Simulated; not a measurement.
A set of 12 reactions (ligand exchange), with CCSD(T)/CBS values in kJ/mol:

```
                                                                   reaction      ΔE
                 `[BH2][AlH][OH]` + `N[SiH3]` → `[OH][AlH][NH][SiH3]` + BH₃  -132.6
`O[SiH2][SiH2]Br` + `N[Si](O)(Cl)Cl` → `O[SiH2]N[Si](O)(Cl)Cl` + `[SiH3]Br`   -82.4
                             `FCOB[SiH2]S` + H₂Te → `S[SiH2][TeH]` + `BOCF`   -86.9
     `N[SiH2][SiH](O)S` + `N[SiH](N)Cl` → `N[SiH2]N[SiH](N)Cl` + `O[SiH2]S`   -86.3
                     `B[NH][GaH2]` + `O[SiH3]` → `BO[SiH3]` + `[NH2][GaH2]`    -6.5
                     `CS[SiH2][SiH2]S` + H₂Se → `CS[SiH2][SeH]` + `[SiH3]S`   -59.7
                                       `OB[TeH]` + CH₃SH → `CSB[TeH]` + H₂O    23.0
      `OC1([SiH3])[SiH2]S1` + `[SiH3]SS` → `[SiH3]SS[SiH3]` + `OC1[SiH2]S1`   -60.6
                   `C[SiH2][B](C)[AlH2]` + H–F → `C[SiH2]F` + `C[BH][AlH2]`  -147.5
                                                `BCBC` + H₂S → `BCBS` + CH₄   -95.2
  `N[SiH2]C(F)[SiH3]` + `N[Si](O)(O)O` → `N[SiH2]O[Si](N)(O)O` + `FC[SiH3]`  -135.1
     `BB(C)CC` + `[CH3][Al]([CH3])[NH2]` → `B[NH][Al]([CH3])[CH3]` + `CBCC`  -145.1
```

Calculated with an electronic-structure code (gas phase, PBE0-D4/def2-TZVP geometries, no zero-point term in ΔE). CCSD(T)/CBS is the MP2 limit (def2-TZVPP, def2-QZVPP) plus CCSD(T) − MP2 in def2-TZVPP, frozen cores. This one scheme is used for every species. DFT in def2-TZVPP. B3LYP here is the variant with VWN-RPA as its local correlation; programs differ in this. Elements past krypton have def2 core potentials. For Br, Ga, Se, Te outer-core shells are correlated without core-valence functions, which leaves a few kJ/mol of doubt a bond. Scalar relativity is left out up to krypton. One conformer a species, not always the lowest.

(1) Give the mean, mean absolute and largest difference (level minus CCSD(T)/CBS, kJ/mol) for: r2SCAN-D4, PBE0-D4, B3LYP-D4, ωB97M-V, PBE, r2SCAN, B3LYP, MP2/def2-TZVPP, SCS-MP2/def2-TZVPP, CCSD/def2-TZVPP, HF/def2-QZVPP, MP2/def2-QZVPP, HF/CBS(def2), CCSD/CBS(def2). (Estimate.)

The largest T1 diagnostic in the set is 0.014, for `[NH2][GaH2]` (customary mark 0.02).

CCSD(T)/CBS is a level of theory with its own doubt, and the functionals carry their triple-zeta basis error, so these figures describe this set and don't rank the functionals.

Answers

(1) Computed: 
| level | mean | mean absolute | largest |
| --- | --- | --- | --- |
| r2SCAN-D4 | 2.1 | 3.1 | 6.1 |
| PBE0-D4 | 6.4 | 7.2 | 13.9 |
| B3LYP-D4 | 1.3 | 2.8 | 8.9 |
| ωB97M-V | 0.0 | 3.3 | 11.2 |
| PBE | 9.9 | 10.7 | 23.7 |
| r2SCAN | 2.1 | 3.5 | 7.1 |
| B3LYP | 1.6 | 5.8 | 17.4 |
| MP2/def2-TZVPP | -4.9 | 5.5 | -11.0 |
| SCS-MP2/def2-TZVPP | -4.6 | 6.0 | -13.1 |
| CCSD/def2-TZVPP | 0.3 | 3.7 | 10.6 |
| HF/def2-QZVPP | -7.6 | 14.5 | -44.6 |
| MP2/def2-QZVPP | -5.5 | 5.9 | -11.2 |
| HF/CBS(def2) | -7.6 | 14.6 | -45.0 |
| CCSD/CBS(def2) | -0.4 | 2.2 | -6.2 |

Wall times of runs on species here (2 to 15 atoms): PBE0-D4/def2-TZVPP single point (48 runs), 0.15 to 10 s each on 2 to 4 threads, plus one NVIDIA H100 GPU for 4 of the runs; r2SCAN-D4/def2-TZVPP single point (48 runs), 0.45 to 15 s each on 2 to 4 threads, plus one NVIDIA H100 GPU for 4 of the runs; CCSD(T)/def2-QZVPP single point (12 runs), 0.75 to 89 s each on 2 to 4 threads, plus one NVIDIA H100 GPU for one of the runs; wB97M-V/def2-TZVPP single point (48 runs), 0.55 to 33 s each on 2 to 4 threads, plus one NVIDIA H100 GPU for 4 of the runs; PBE0-D4/def2-TZVP relaxation (48 runs), 0.6 s to 5.3 min each on 2 to 4 threads, plus one NVIDIA H100 GPU for 5 of the runs; PBE0-D4/def2-TZVP vibrational analysis (34 runs), 0.8 s to 5.5 min each on 2 to 4 threads. They ran on various AMD EPYC, Arm Neoverse and Intel Xeon processors (where recorded). Some hosts and some GPUs were shared, and the program was a development build.
